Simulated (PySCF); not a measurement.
How methods differ on the ionisation energy of Hs⁹⁴⁺

Hs⁹⁴⁺ [Ne] 3s2 3p2 (3P) → Hs⁹⁵⁺ [Ne] 3s2 3p1 (2P), as a difference of total energies. Computed with PySCF 2.14 in an uncontracted even-tempered set (16 s from 40 bohr⁻², ratio 2.5; 13 p from 52 bohr⁻², ratio 2.5; 4 d from 190 bohr⁻², ratio 2.7; 4 f from 290 bohr⁻², ratio 2.7), with scalar relativity by spin-free X2C-1e. Correlated levels: outer shells: 1s2 frozen; virtual orbitals above 40 to 60 times the deepest correlated orbital energy dropped. The calculations carry no spin-orbit coupling.

```
                method  ionisation energy (eV)
                   UHF                 15717.4
                   LDA                 15716.3
                   PBE                 15719.4
                  PBE0                 15719.3
                r2SCAN                 15721.0
                revPBE                 15719.3
             BHandHLYP                 15719.8
    MP2 (outer shells)                 15718.3
SCS-MP2 (outer shells)                 15718.2
```

Spin-orbit coupling is strong in these open shells (close to jj coupling). The scalar numbers leave it out and a first-order estimate fails, so it can dominate the gap to the real levels.

Breit and QED terms and the two-electron picture change are absent.

For comparison: 17500 ± 400 eV (theoretical estimate listed by NIST; NIST Atomic Spectra Database, ionization energies).
